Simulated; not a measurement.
Ionisation ladder of seaborgium, from Sg VI to Sg IX. Each ion is in the ground configuration listed by NIST, and IE = E(next ion) - E(this ion). Method: non-relativistic Kohn-Sham, TPSS, spin-polarised, spherical densities, point nucleus; open shells are filled with parallel spins first (spin-orbit coupling, left out, can overturn this in heavy ions); meta-GGA in the generalised Kohn-Sham scheme; relativity is left out, which matters for an element this heavy; computed with a radial shooting solver on a logarithmic mesh with Libxc functionals.

| species | configuration | E (hartree) | IE, Delta-SCF (eV) | -e(HOMO) (eV) | HOMO | <r> HOMO (bohr) | IE, NIST (eV) | kind | error (eV) |
|---|---|---|---|---|---|---|---|---|---|
| Sg VI | [Rn] 5f14 6d1 | -35924.1548 | 60.328 | 54.248 | 6d up | 1.77 | 59.3 | semi-emp. | +1.028 |
| Sg VII | [Rn] 5f14 | -35921.9378 | 123.83 | 100.94 | 6p | 1.40 | 109 | theory | +14.8 |
| Sg VIII | [Rn] 5f13 | -35917.3873 | 146.59 | 118.43 | 6p down | 1.37 | 122 | theory | +24.6 |
| Sg IX | [Rn] 5f12 | -35912.0001 | 170.19 | 136.56 | 6p down | 1.33 | 152 | theory | +18.2 |

Reference values: NIST Atomic Spectra Database (exp. = measured, semi-emp. = semi-empirical, theory = theoretical value adopted there). The ionisation energy per charge of the ion left behind rises most, in proportion, at Sg VII ([Rn] 5f14), from 10.055 to 17.689 eV. Relativity is left out here, which matters for elements this heavy. Open shells are spherical and high-spin; term and fine-structure splittings are not resolved.

Time and hardware: 5 timed runs behind this took 0.22 to 2.9 s of wall time each (median 0.23 s), on one thread (processor not recorded).
